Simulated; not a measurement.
Polarisabilities and homonuclear dispersion coefficients (atomic units). Code: a radial shooting solver on a logarithmic mesh with Libxc functionals. Model: scalar-relativistic Kohn-Sham, PBE, spin-unpolarised, spherical densities, finite nucleus; Fermi nuclear charge, rms radius of each element as measured or else 0.836 A^(1/3) + 0.57 fm. Response by self-consistent Sternheimer equations with the Hartree and adiabatic LDA kernel, the relativistic mass of each level held fixed and spin-orbit coupling left out. For heavy and open-shell atoms this level of theory can miss by tens of per cent. "Uncoupled" leaves out the induced potential. Quadrupole and octupole values are given only where no p, d or f shell is open.

species      configuration  alpha1 (bohr^3)  alpha1, uncoupled  alpha2 (bohr^5)  alpha3 (bohr^7)     C6       C8  recommended alpha1
Se+      [Ar] 3d10 4s2 4p3            14.93              23.00                -                -  93.22        -                   -
Pu            [Rn] 5f6 7s2            147.7              381.4                -                -      -        -          132 +/- 20
Am            [Rn] 5f7 7s2            141.2              299.4                -                -      -        -          131 +/- 25
K+                    [Ar]            5.721              8.830            18.15            123.6  24.51    429.5                   -
Cs                [Xe] 6s1            400.0              509.3            14610           589400   6810  1323000       400.9 +/- 0.7
U         [Rn] 5f3 6d1 7s2            156.6              324.4                -                -      -        -          129 +/- 17
Rf       [Rn] 5f14 6d2 7s2            118.1              247.6                -                -   1376        -          112 +/- 10
S             [Ne] 3s2 3p4            21.62              32.30                -                -  149.4        -        19.4 +/- 0.1

Recommended values: Schwerdtfeger and Nagle, table of static dipole polarisabilities (2023 update), measured or computed.

Beside tabulated values, note that spin-unpolarised runs miss the spin-polarisation part of the exchange energy of open shells.

Run times: 8 timed runs behind this took 0.22 to 1.2 s of wall time each (median 0.84 s), on one thread (processor not recorded).
